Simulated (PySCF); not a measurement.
## Finite-field polarisability of Te+ (tellurium, charge +1)

[Kr] 4d10 5s2 5p3, high-spin 4S determinant. Computed with PySCF 2.14 in aug-cc-pwCVTZ-DK3, with scalar relativity by spin-free X2C-1e. Frozen: [Kr] 4d10. Energy changes in a uniform field (μhartree):

```json
{"axis": "x", "F (au)": "0.003", "HF": "-100.710", "MP2": "-99.812", "CCSD": "-99.908", "CCSD(T)": "-99.933"}
{"axis": "x", "F (au)": "0.006", "HF": "-402.945", "MP2": "-399.357", "CCSD": "-399.740", "CCSD(T)": "-399.844"}
```

Task: Derive α along x at CCSD(T) from the two fields.

Result: With ΔE = −αF²/2 − γF⁴/24, α = −(16 ΔE(F) − ΔE(2F))/(6F²) = 22.21 bohr³.

Task: And the mean polarisability at each level?

Result: HF 22.38, MP2 22.18, CCSD 22.20, CCSD(T) 22.21 bohr³.
